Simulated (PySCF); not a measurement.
All of these have the formula C7H10. The calculation used TDDFT wB97X-D/def2-SVPD, vertical, gas phase, core orbitals frozen in the response in PySCF. Geometries: GFN2-xTB; one conformer of each isolated species. Triplets are in the Tamm–Dancoff approximation.

A. `C=C[C@H]1CC12CC2`
B. `C=CC(=C)/C=C\C`
C. `C=C1C(CCC)=C1`

Lowest singlet levels (six at most, fewer where fewer were computed) with oscillator strengths:

1. 227 nm (f 0.299); 209 nm (f 0.190); 201 nm (f 0.093); 180 nm (f 0.004); 176 nm (f 0.009); 172 nm (f 0.039); T1 3.25 eV
2. 179 nm (f 0.587); 171 nm (f 0.045); 167 nm (f 0.004); 157 nm (f 0.004); 155 nm (f 0.003); 153 nm (f 0.002); T1 4.44 eV
3. 254 nm (f 0.031); 210 nm (f 0.012); 196 nm (f 0.000); 182 nm (f 0.028); 176 nm (f 0.006); 174 nm (f 0.622); T1 3.73 eV

**Question.** Match each spectrum to its molecule.

**Answer.** 1 = B, 2 = A, 3 = C.
- A: S1 at 6.91 eV, HOMO→LUMO (94%); Löwdin shares by element: HOMO carbon 74% or more (atoms not listed hold the other 26%); LUMO carbon 66% or more, hydrogen 5% or more (atoms not listed hold the other 29%); HOMO -8.67 and LUMO 2.13 eV.
- B: S1 at 5.47 eV, HOMO→LUMO (82%), HOMO-1→LUMO (15%); Löwdin shares by element: HOMO carbon 71% or more (atoms not listed hold the other 29%); LUMO carbon 74% or more (atoms not listed hold the other 26%); HOMO -8.34 and LUMO 0.84 eV.
- C: S1 at 4.87 eV, HOMO→LUMO (98%); Löwdin shares by element: HOMO carbon 88% or more; LUMO carbon 77% or more, hydrogen 8% or more; HOMO -7.62 and LUMO 1.73 eV; point group Cs, 1 of its 6 listed states under f = 0.0005.

Run times: 3 timed runs behind this (TDDFT wB97X-D/def2-SVPD; inputs of 17 atoms) took 36 to 71 s of wall time each, on one thread of Arm Neoverse N1 (where recorded). Some hosts were shared with other jobs, which can slow a run.
